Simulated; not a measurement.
The gradient vanishes at this geometry of CH3OSi (charge +1) (point group Cs).

```xyz
6

Si    -0.1412     0.2742    -0.1196
O     -1.3827    -0.7000     0.1227
C      1.4598    -0.2748     0.2580
H     -0.1343     1.6618    -0.6492
H     -2.3105    -0.4646    -0.0647
H      2.5091    -0.4965     0.4528
```
Charge +1, spin multiplicity 1.

Question: Minimum or saddle, according to PBE/def2-TZVP, restricted as run?

Answer: First-order saddle, 255i cm⁻¹. Modes (cm⁻¹): 255i, 140, 180, 479, 592, 703, 862, 913, 1091, 2211, 3193, 3702. The lowest imaginary mode moves mainly H6, H5, H4. Stepping along it and relaxing lowers the energy by 0.037 eV: the bonds are kept (that point against this one: C–Si 1.78 against 1.73 Å; sorted bond angles differing by up to 31°; C–Si–O–H torsions 150° against 180°), and the point group is then C1 (minimum). Another start of this set ends 2.97 eV lower than the final point (bonds 3 C–H, 1 C–Si, 1 O–Si; C3v).
